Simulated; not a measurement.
Cm XLI, configuration [Kr] 4d10 4f9.5 5s0.5 (fractional occupations, a model configuration).

Calculated with a radial shooting solver on a logarithmic mesh with Libxc functionals: scalar-relativistic Kohn-Sham, BLYP, spin-polarised, spherical densities, finite nucleus; open shells are filled with parallel spins first (spin-orbit coupling, left out, can overturn this in heavy ions); Fermi nuclear charge, rms radius 5.8153 fm.

Energy parts (eV):
total: -824684.54
kinetic: 991153.81
electron-nucleus: -2017744.10
Hartree: 214154.34
exchange-correlation: -12248.59

Orbitals (lengths in bohr, moments of r in powers of bohr; <r^-3> diverges for s and p1/2; r(max) is where P^2 peaks):
1s up: occ. 1; eigenvalue (eV) -130239.4; r(max) 0.007511; <r^4> 1.557e-07; <r^2> 0.0002317
1s down: occ. 1; eigenvalue (eV) -130239.2; r(max) 0.007511; <r^4> 1.557e-07; <r^2> 0.0002317
2s up: occ. 1; eigenvalue (eV) -25985.71; r(max) 0.04518; <r^4> 0.00002084; <r^2> 0.003439
2s down: occ. 1; eigenvalue (eV) -25985.27; r(max) 0.04518; <r^4> 0.00002084; <r^2> 0.003439
2p up: occ. 3; eigenvalue (eV) -21542.80; r(max) 0.03908; <r^4> 0.00001981; <r^-3> 57100; <r^2> 0.003146
2p down: occ. 3; eigenvalue (eV) -21542.39; r(max) 0.03908; <r^4> 0.00001980; <r^-3> 57100; <r^2> 0.003145
3s up: occ. 1; eigenvalue (eV) -7754.555; r(max) 0.1281; <r^4> 0.0007247; <r^2> 0.02193
3s down: occ. 1; eigenvalue (eV) -7747.662; r(max) 0.1280; <r^4> 0.0007231; <r^2> 0.02191
3p up: occ. 3; eigenvalue (eV) -6530.654; r(max) 0.1318; <r^4> 0.0008876; <r^-3> 14180; <r^2> 0.02386
3p down: occ. 3; eigenvalue (eV) -6523.252; r(max) 0.1318; <r^4> 0.0008853; <r^-3> 14200; <r^2> 0.02382
3d up: occ. 5; eigenvalue (eV) -5540.530; r(max) 0.1079; <r^4> 0.0006843; <r^-3> 1515; <r^2> 0.01989
3d down: occ. 5; eigenvalue (eV) -5534.726; r(max) 0.1078; <r^4> 0.0006816; <r^-3> 1518; <r^2> 0.01985
4s up: occ. 1; eigenvalue (eV) -3037.367; r(max) 0.2810; <r^4> 0.01293; <r^2> 0.09576
4s down: occ. 1; eigenvalue (eV) -3027.271; r(max) 0.2811; <r^4> 0.01297; <r^2> 0.09589
4p up: occ. 3; eigenvalue (eV) -2622.689; r(max) 0.3005; <r^4> 0.01745; <r^-3> 4127; <r^2> 0.1105
4p down: occ. 3; eigenvalue (eV) -2613.314; r(max) 0.3006; <r^4> 0.01750; <r^-3> 4112; <r^2> 0.1107
4d up: occ. 5; eigenvalue (eV) -2238.544; r(max) 0.3001; <r^4> 0.01981; <r^-3> 418.7; <r^2> 0.1154
4d down: occ. 5; eigenvalue (eV) -2229.197; r(max) 0.3003; <r^4> 0.01990; <r^-3> 416.9; <r^2> 0.1157
4f up: occ. 7; eigenvalue (eV) -1858.105; r(max) 0.2526; <r^4> 0.01707; <r^-3> 100.2; <r^2> 0.1026
4f down: occ. 2.5; eigenvalue (eV) -1847.280; r(max) 0.2530; <r^4> 0.01724; <r^-3> 99.98; <r^2> 0.1030
5s up: occ. 0.5; eigenvalue (eV) -1570.513; r(max) 0.5376; <r^4> 0.1381; <r^2> 0.3204
5s down: occ. 0; eigenvalue (eV) -1564.694; r(max) 0.5385; <r^4> 0.1402; <r^2> 0.3226

The highest occupied level is 5s up at -1570.5 eV. The electron density at the nucleus is 9.644e+06 e/bohr^3 (large components only).

Run time: the calculation behind this took 0.24 s of wall time on one thread (processor not recorded).
